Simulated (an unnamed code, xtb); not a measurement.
# Relative energy of two structures of CH6Ge2S

Structure a is a singlet given by its coordinates and structure b is `[CH3][Ge@@H]1[S][GeH2]1`, a singlet. Both are isolated molecules in the gas phase, relaxed with B3LYP-D3(BJ)/def2-SVP.

a (Å):

```xyz
10

C     0.3596    1.0516   -0.9749
Ge   -0.4906    0.1164    2.9665
Ge   -0.1255   -0.7828   -0.4878
S    -1.6185   -0.7309    1.2207
H     1.0999   -1.6018   -0.0356
H    -0.8426   -1.4980   -1.6552
H     0.9098    0.2752    2.1831
H    -0.5430    1.6134   -1.2557
H     0.8411    1.5450   -0.1187
H     1.0591    1.0458   -1.8250
```

Close contacts (Å): C1–Ge3 1.96, Ge2–S4 2.24, Ge3–S4 2.27, C1–H8 1.10, C1–H9 1.10, C1–H10 1.10, Ge2–H7 1.61, Ge3–H5 1.54, Ge3–H6 1.55.

b (Å):

```xyz
10

C     0.6673    0.0355    1.0804
Ge   -0.5932   -1.4462    0.8445
Ge    0.0247   -3.5073   -0.1485
S    -0.1351   -3.2806    2.1255
H     0.4762    0.5272    2.0460
H     0.5482    0.7712    0.2711
H     1.6928   -0.3581    1.0741
H    -2.0749   -1.0239    0.8898
H     1.4592   -3.7832   -0.6341
H    -0.9978   -4.4936   -0.7394
```

Runs give these differences E(b) − E(a): GFN2-xTB +23.0 kcal/mol; HF/STO-3G +9.3 kcal/mol (at GFN2-xTB geometries); r2SCAN-D4/def2-SVP +6.7 kcal/mol (at GFN2-xTB geometries).

Problem. Estimate E(b) − E(a) at the level CCSD(T)/def2-SVP + ΔMP2/def2-TZVPP.

Solution. Calculated at CCSD(T)/def2-SVP + ΔMP2/def2-TZVPP: E(b) − E(a) = −4.0 kcal/mol, so structure b lies lower.

How the difference moves with the method:

| level | geometry | E(b) − E(a) (kcal/mol) | departure from the last row (kcal/mol) | job, with rough time for the two |
| --- | --- | --- | --- | --- |
| GFN2-xTB | GFN2-xTB | +23.0 | +27.0 | optimisation |
| HF/STO-3G | GFN2-xTB | +9.3 | +13.3 | single point, 3 s |
| r2SCAN-D4/def2-SVP | GFN2-xTB | +6.7 | +10.7 | single point, 13 s |
| B3LYP-D3(BJ)/def2-SVP | B3LYP-D3(BJ)/def2-SVP | +3.0 | +7.0 | optimisation, 4.2 min |
| HF/def2-SVP | B3LYP-D3(BJ)/def2-SVP | +2.1 | +6.1 | part of the CCSD(T) run |
| MP2/def2-SVP | B3LYP-D3(BJ)/def2-SVP | −4.8 | −0.8 | part of the CCSD(T) run |
| CCSD(T)/def2-SVP | B3LYP-D3(BJ)/def2-SVP | −1.3 | +2.7 | single point |
| CCSD(T)/def2-SVP + ΔMP2/def2-TZVPP | B3LYP-D3(BJ)/def2-SVP | −4.0 |  | single point, 3.8 min |

GFN2-xTB, HF/STO-3G, r2SCAN-D4/def2-SVP, B3LYP-D3(BJ)/def2-SVP, HF/def2-SVP put the two in the other order. The largest departure from CCSD(T)/def2-SVP + ΔMP2/def2-TZVPP is that of GFN2-xTB, 27.0 kcal/mol. The last row adds to CCSD(T) the change of the MP2 difference between the two basis sets, here −2.7 kcal/mol.

With thermal terms from frequencies at re-optimised GFN2-xTB minima (ideal gas, soft modes damped towards free rotors, one conformer each, 298.15 K, 1 atm): on the last row, ΔE + ΔZPE = −4.2, ΔH = −4.1, ΔG = −4.0 kcal/mol.

The correlated steps freeze 24 core orbitals; the filled d shell of Ge is correlated, in a basis made for valence electrons. Mirror images aren't counted in ΔG. Codes used: unnamed code, xtb 6.7.1; the last row on 2 threads of AMD EPYC (Zen 3) on a shared host.
